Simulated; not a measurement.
Reactions of BCl₂H₃Si (`[SiH3]B(Cl)Cl`).

Program: an electronic-structure code. Geometries: PBE0-D4/def2-TZVP. ΔE: electronic, gas phase. CCSD(T)/CBS adds triple-zeta CCSD(T) − MP2 to the extrapolated MP2 energy (def2 sets, frozen cores). This one scheme is used for every species. Elements past krypton have def2 core potentials. For Mo, Sb, Se, Sn, Y outer-core shells are correlated without core-valence functions, which leaves a few kJ/mol of doubt a bond. Scalar relativity is left out up to krypton. Each species was taken in one conformer, which may not be the lowest.

**Question.** Order these by ΔE at CCSD(T)/CBS, lowest first. (Estimate.)
A. `[SiH3]B(Cl)Cl` + `[OH][Sn][Cl]` → `[SiH3][O][Sn][Cl]` + `ClBCl`
B. `[SiH3]B(Cl)Cl` + `C#C[SeH]` → `C#C[Se][SiH3]` + `ClBCl`
C. `[SiH3]B(Cl)Cl` + CH₃OH → `COB(Cl)Cl` + SiH₄
D. `[SiH3]B(Cl)Cl` + `[CH2]1[SiH2][SbH]1` → `ClBCl` + `[SiH3][SiH]1[CH2][SbH]1`
E. `[SiH3]B(Cl)Cl` + `C=CCN` → `C=CCN[SiH3]` + `ClBCl`
F. `[SiH3]B(Cl)Cl` + `[CH3][Y]([OH])[F]` → `CB([SiH3])Cl` + `[OH][Y]([F])[Cl]`
G. `[SiH3]B(Cl)Cl` + `C=C(O)C(F)F` → `C=C(O)B([SiH3])Cl` + `FC(F)Cl`
H. `[SiH3]B(Cl)Cl` + `[CH3][Mo](=[NH])(=[NH])[OH]` → `OB([SiH3])Cl` + `[CH3][Mo](=[NH])(=[NH])[Cl]`

**Answer.** F (-179.2 kJ/mol), C (-151.1 kJ/mol), A (-128.6 kJ/mol), H (-103.6 kJ/mol), B (-81.5 kJ/mol), E (-67.3 kJ/mol), D (-33.2 kJ/mol), G (+105.5 kJ/mol).

Largest T1 diagnostic: 0.022, for `[CH3][Mo](=[NH])(=[NH])[OH]`.

Wall times of runs on species here (4 to 14 atoms): PBE0-D4/def2-TZVP relaxation (22 runs), 2 s to 4.2 min each; PBE0-D4/def2-TZVP vibrational analysis (20 runs), 9 s to 7.9 min each. They ran on 2 to 4 threads of various AMD EPYC, Arm Neoverse and Intel Xeon processors (where recorded). Some hosts were shared, and the program was a development build.
